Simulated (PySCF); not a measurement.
**Trend along the halogens: MMg molecules**

PBE with double-zeta basis sets in PySCF, for the lowest determinant that a PBE0 search found; no spin–orbit coupling. De refers to high-spin ground-configuration atoms. A positive dipole means M(−)Mg(+).

| M | basis | state (unpaired electrons) | Re (Å) | ωe (cm⁻¹) | De (eV) | μ (D) |
| --- | --- | --- | --- | --- | --- | --- |
| F | x2c-SVPall | doublet (σ ↑) | 1.784 | 698 | 4.76 | 2.97 |
| Cl | def2-SVP | doublet (σ ↑) | 2.243 | 452 | 3.41 | 3.01 |
| Br | cc-pVDZ/cc-pVDZ-PP | doublet (σ ↑) | 2.397 | 351 | 2.80 | 3.14 |
| I | def2-SVP | doublet (σ ↑) | 2.629 | 294 | 2.27 | 3.02 |
| At | def2-SVP | doublet (σ ↑) | 2.722 | 269 | 2.03 | 2.76 |

The shortest bond is that of MgF (1.784 Å), the longest that of MgAt (2.722 Å). MgF is bound most strongly (4.76 eV) and MgAt least (2.03 eV).

The rows differ in basis set, which adds steps of its own.

Down a group the atoms grow and get heavier, so bonds lengthen and wavenumbers fall; this series shows no clear exception.

These are scalar-relativistic numbers at best; spin–orbit coupling would shift them, the dissociation energy most. States were picked by a PBE0 search and need not be the measured ground states.
